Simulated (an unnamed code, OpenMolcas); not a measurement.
**A ladder of methods for C3H2F4 ((1e)-1,3,3,3-tetrafluoro-1-propene)**

The species is C3H2F4 (9 atoms), meant as a singlet with charge 0. SMILES: `F/C=C/C(F)(F)F`. The coordinates come from a PBE0-D4/def2-TZVP relaxation.

```xyz
9

F     0.5903   -2.0588    1.4191
C     0.5525   -1.1568    0.4487
C    -0.2454   -0.1088    0.5116
C    -0.2890    0.9029   -0.5748
F    -1.5193    1.0003   -1.0993
F     0.0308    2.1220   -0.1170
F     0.5510    0.6209   -1.5783
H     1.2303   -1.3801   -0.3663
H    -0.9013    0.0584    1.3562
```

Each level gives the energy change with the C2–H8 bond stretched from 1.083 to 1.625 Å (eV). The values are calculated.

```json
{"level": "HF/6-31G* (spherical functions) (unrestricted)", "kind": "Hartree–Fock", "program": "OpenMolcas", "value (eV)": "2.60", "less CCSD(T)/6-31G*": "+0.54"}
{"level": "BLYP/6-31G* (spherical functions) (restricted)", "kind": "GGA", "program": "OpenMolcas", "value (eV)": "1.95", "less CCSD(T)/6-31G*": "-0.11"}
{"level": "TPSS/6-31G* (spherical functions) (restricted)", "kind": "meta-GGA", "program": "OpenMolcas", "value (eV)": "2.06", "less CCSD(T)/6-31G*": "0.00"}
{"level": "r2SCAN/6-31G* (spherical functions) (restricted)", "kind": "meta-GGA", "program": "unnamed code", "value (eV)": "2.11", "less CCSD(T)/6-31G*": "+0.05", "CPU time (all runs)": "34 s"}
{"level": "M06-2X/6-31G* (spherical functions) (restricted)", "kind": "hybrid meta-GGA", "program": "OpenMolcas", "value (eV)": "2.24", "less CCSD(T)/6-31G*": "+0.18"}
{"level": "wB97M-V/6-31G* (spherical functions) (restricted)", "kind": "range-separated hybrid", "program": "unnamed code", "value (eV)": "2.21", "less CCSD(T)/6-31G*": "+0.15", "CPU time (all runs)": "3.3 min"}
{"level": "RPA@PBE0/6-31G* (spherical functions) (restricted)", "kind": "RPA", "program": "unnamed code", "value (eV)": "2.14", "less CCSD(T)/6-31G*": "+0.08", "CPU time (all runs)": "39 s"}
{"level": "CCSD(T)/6-31G* (spherical functions) (restricted)", "kind": "coupled cluster or CI", "program": "unnamed code", "value (eV)": "2.06", "less CCSD(T)/6-31G*": "0.00", "CPU time (all runs)": "2.9 min"}
```

CCSD(T)/6-31G* (spherical functions) (restricted) is the highest level here, not the true value. The first shape isn't each level's own minimum. The values span 1.95 to 2.60 eV. Spin contamination of the reference (⟨S²⟩ at least 0.1 too high) touches HF/6-31G*. Times are those of the runs behind each value, whatever else they computed, on shared processors of several kinds: orders of magnitude only.

Hardware for the timed runs behind this: one thread of Arm Neoverse V1. The hosts were shared with other jobs. The unnamed code was a development build.
